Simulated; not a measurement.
**Ligand exchange: C4H9Cl + Si(CH3)(SiH3)Cl2 → C4H12Si + Si(CH3)Cl3**

Gas-phase species: C4H9Cl (2-chloro-2-methylpropane) `CC(C)(C)Cl`, singlet; Si(CH3)(SiH3)Cl2, singlet; C4H12Si `CC(C)(C)[SiH3]`, singlet; Si(CH3)Cl3 (methyltrichlorosilane), singlet. The partners trade Cl for SiH3: C–Cl and Si–SiH3 bonds give way to C–SiH3 and Si–Cl.

Shapes, held fixed at every level: PBE0-D4/def2-TZVP. Programs: an electronic-structure code. Electronic energies: no zero-point or thermal term.

| level | kind | ΔE (kJ/mol) | less CCSD(T)/CBS estimate |
| --- | --- | --- | --- |
| HF/def2-SVP | Hartree–Fock | -122.8 | -0.7 |
| BHLYP-D4/def2-TZVPP | global hybrid | -124.2 | -2.1 |
| wB97M-V/def2-TZVPP | range-separated hybrid | -129.2 | -7.1 |
| MP2/def2-TZVPP | perturbation theory | -133.2 | -11.1 |
| CCSD(T)/def2-SVP | coupled cluster or CI | -118.0 | +4.1 |
| CCSD/def2-SVP | coupled cluster or CI | -119.6 | +2.5 |
| CCSD(T)/CBS estimate | coupled cluster or CI | -122.1 | 0.0 |

The highest level, CCSD(T)/CBS estimate, gives ΔE = -122.1 kJ/mol; the levels span -133.2 to -118.0. The column of differences is taken from that level and isn't an error. No measured value is set beside it here. The CBS estimate extrapolates MP2 from def2-TZVPP and def2-QZVPP and adds CCSD(T) − MP2 in the triple-zeta set, cores frozen.

Run times: 23 timed runs behind this (inputs of 8 to 17 atoms) took 2.1 s to 4.3 min of wall time each (median 13 s), on 4 threads of Intel Xeon 6975P-C (where recorded). For example: BHLYP-D4/def2-TZVPP single point (4 runs), 2.7 to 4.8 s each; CCSD(T)/def2-TZVPP single point (4 runs), 81 s to 4.3 min each. This isn't a like-for-like benchmark. Some hosts were shared, so the times are rough. The program was a development build.
